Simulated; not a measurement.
Values are calculated unless marked as measured or tabulated.
All-electron atom: Rf XIII in [Rn] 5f6. Level of theory: Dirac Kohn-Sham, PBE, spin-unpolarised, spherical densities, point nucleus; open shells are shared between the two j in proportion to 2j + 1 (a radial shooting solver on a logarithmic mesh with Libxc functionals).

Radial electron density D(r) = 4 pi r^2 rho(r):

r (bohr),D(r) (e/bohr)
0.0007354,33.97
0.0008493,39.99
0.0009808,46.90
0.001133,54.77
0.001308,63.65
0.001499,72.96
0.001731,83.78
0.001999,95.47
0.002309,107.9
0.002666,120.7
0.003055,132.7
0.003528,145.0
0.004074,156.2
0.004705,165.4
0.00539,171.8
0.006225,175.5
0.00719,175.7
0.008303,172.5
0.009589,166.6
0.01099,159.9
0.01269,153.5
0.01465,150.3
0.01692,152.2
0.01954,160.4
0.02239,173.0
0.02586,188.7
0.02986,201.9
0.03449,207.6
0.03983,203.1
0.04563,191.1
0.0527,176.8
0.06086,170.1
0.07029,176.4
0.08118,192.6
0.093,205.7
0.1074,204.1
0.124,183.0
0.1433,154.4
0.1654,137.6
0.1895,140.9
0.2189,154.0
0.2528,155.7
0.292,134.4
0.3372,100.2
0.3863,73.49
0.4461,60.57
0.5152,57.63
0.595,53.73
0.6817,45.45
0.7873,34.91
0.9093,26.13
1.05,19.38
1.213,13.35
1.389,8.098
1.605,3.830
1.853,1.384
2.14,0.3667
2.472,0.06755
2.832,0.009310
3.27,0.0007192

D(r) has 4 maxima, at r = 0.00674, 0.0348, 0.0992, 0.239 bohr, and minima at 0.0150, 0.0614, 0.172 bohr, inside which lie 2.15, 10.72, 30.20 electrons.

The calculation behind this took 0.16 s on one thread (processor not recorded).
